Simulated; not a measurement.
Question: Fm II, 99 electrons, occupied as [Xe] 4f14 5d10 5f12.25 6s1.75 6p6 7s1 (fractional occupations, a model configuration). Calculated with a radial shooting solver on a logarithmic mesh with Libxc functionals: Dirac Kohn-Sham, PBE, spin-unpolarised, spherical densities, point nucleus; open shells fill j = l - 1/2 first.

Spin-orbit splittings of the eigenvalues, e(l+1/2) - e(l-1/2), with zeta = 2 splitting/(2l+1) and mean radii in bohr:

shell   occ.  splitting (eV)  zeta (eV)  <r> j=l-1/2  <r> j=l+1/2
2p         6            5856       3904      0.03948      0.05089
3p         6            1379      919.4       0.1208       0.1412
3d        10           264.4      105.8       0.1211       0.1270
4p         6           374.4      249.6       0.2759       0.3148
4d        10           66.31      26.52       0.3084       0.3195
4f        14           18.42      5.262       0.3022       0.3075
5p         6           96.83      64.55       0.5843       0.6661
5d        10           14.27      5.707       0.7286       0.7566
5f     12.25           1.946     0.5559        1.102        1.149
6p         6           14.62      9.746        1.403        1.690
6d         0          0.6092     0.2437        2.912        3.138
7p         0               ?          ?        4.395        5.140

Estimate the 7p splitting.

Answer: 1.118 eV (zeta = 0.7452 eV).

Timing: the calculation behind this took 0.32 s of wall time on one thread (processor not recorded).
